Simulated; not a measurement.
Values are calculated unless marked as measured or tabulated.
All-electron atom: Rn2+ in [Hg] 6p4. Level of theory: scalar-relativistic Kohn-Sham, PBE, spin-polarised, spherical densities, finite nucleus; open shells are filled with parallel spins first (spin-orbit coupling, left out, can overturn this in heavy ions); Fermi nuclear charge, rms radius 5.6915 fm; hard spherical wall at 5 bohr (a radial shooting solver on a logarithmic mesh with Libxc functionals).

Normalised radial functions P(r) = r R(r), r in bohr:

r	5d up	5d down
0.0007782	0.0000	0.0000
0.001038	0.0000	0.0000
0.001384	0.0000	0.0000
0.001846	0.0001	0.0001
0.002463	0.0002	0.0002
0.003284	0.0004	0.0004
0.004381	0.0008	0.0008
0.005796	0.0017	0.0017
0.007731	0.0036	0.0037
0.01031	0.0076	0.0077
0.01375	0.0157	0.0158
0.01834	0.0316	0.0317
0.02446	0.0609	0.0611
0.03263	0.1114	0.1118
0.04352	0.1891	0.1898
0.05804	0.2894	0.2905
0.07742	0.3813	0.3827
0.1033	0.3951	0.3966
0.1377	0.2436	0.2444
0.1837	-0.0946	-0.0950
0.245	-0.4674	-0.4691
0.3267	-0.5725	-0.5745
0.4358	-0.2085	-0.2091
0.5766	0.4434	0.4453
0.7691	0.9912	0.9950
1.026	1.0839	1.0873
1.368	0.7832	0.7819
1.825	0.3962	0.3896
2.434	0.1366	0.1315
3.246	0.0292	0.0277
4.329	0.0032	0.0030

5d up: eigenvalue -65.538 eV, 2 radial nodes at r = 0.171, 0.480 bohr, <r> = 1.08 bohr, 90 % of the charge inside 1.59 bohr. 5d down: eigenvalue -65.247 eV, 2 radial nodes at r = 0.171, 0.480 bohr, <r> = 1.07 bohr, 90 % of the charge inside 1.58 bohr.

Cost: the run behind this took 0.39 s (wall time) on one thread (processor not recorded).
